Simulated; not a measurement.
Be II, 3 electrons, occupied as [He] 3d1 (not the ground configuration). Method: scalar-relativistic Kohn-Sham, r2SCAN, spin-unpolarised, spherical densities, finite nucleus; meta-GGA in the generalised Kohn-Sham scheme; Fermi nuclear charge, rms radius 2.519 fm; without spin polarisation the odd electron is poorly described; computed with a radial shooting solver on a logarithmic mesh with Libxc functionals.

Local quantities along the radius. ELF = 1/(1 + alpha^2) is the electron localisation function; alpha = (tau - tau_W)/tau_unif compares the Pauli kinetic energy density with that of the uniform gas. tau is taken from the large components.

r (bohr)    ELF       alpha
0.02002   1.000   2.754e-09
0.02239   1.000   3.541e-09
0.02525   1.000   4.654e-09
0.02824   1.000   6.029e-09
0.03184   1.000   7.994e-09
0.03561   1.000   1.045e-08
0.03983   1.000   1.374e-08
0.04491   1.000   1.854e-08
0.05023   1.000   2.468e-08
0.05664   1.000   3.383e-08
0.06335   1.000   4.579e-08
0.07142   1.000   6.399e-08
0.07989   1.000   8.842e-08
0.09007   1.000   1.267e-07
0.1007    1.000   1.796e-07
0.1127    1.000   2.583e-07
0.1271    1.000   3.885e-07
0.1421    1.000   5.793e-07
0.1602    1.000   9.095e-07
0.1792    1.000   1.419e-06
0.2021    1.000   2.350e-06
0.226     1.000   3.876e-06
0.2548    1.000   6.864e-06
0.285     1.000  0.00001213
0.3188    1.000  0.00002231
0.3595    1.000  0.00004495
0.4021    1.000  0.00009090
0.4533    1.000   0.0002052
0.5071    1.000   0.0004668
0.5717    1.000    0.001213
0.6395    1.000    0.003196
0.721     1.000    0.009895
0.8064    0.999     0.03125
0.902     0.988      0.1087
1.017     0.829      0.4549
1.138     0.167       2.230
1.283     0.006       12.67
1.435     0.000       50.46
1.617     0.000       100.6
1.809     0.000       71.13
2.04      0.001       36.45
2.282     0.002       23.24
2.552     0.004       16.75
2.877     0.006       12.49
3.218     0.010       9.881
3.629     0.016       7.950
4.059     0.021       6.794
4.576     0.027       5.980
5.119     0.031       5.563
5.771     0.032       5.464
6.455     0.029       5.736
7.22      0.023       6.476
8.141     0.015       8.089
9.106     0.008       10.96
10.27     0.003       17.00
11.48     0.001       28.76
12.95     0.000       57.70
14.48     0.000       126.3
16.33     0.000       341.4

Self-consistent cycle (total energy in hartree, residual of the potential): 1: -13.853652, 5e-01; 2: -13.861656, 4e-01; 3: -13.867621, 2e-01; 4: -13.867871, 1e-01; 5: -13.867944, 6e-02; 6: -13.867961, 2e-02; 7: -13.867963, 8e-03; 8: -13.867963, 2e-03; 9: -13.867963, 6e-04; 10: -13.867963, 6e-04; 11: -13.867963, 6e-04; 12: -13.867963, 2e-04; 13: -13.867963, 3e-04; 14: -13.867963, 2e-04; 15: -13.867963, 8e-05; 16: -13.867963, 1e-04; 17: -13.867963, 4e-05; 18: -13.867963, 3e-06; 19: -13.867963, 4e-06; 20: -13.867963, 5e-07.

The calculation behind this took 0.08 s of wall time on one thread (processor not recorded).
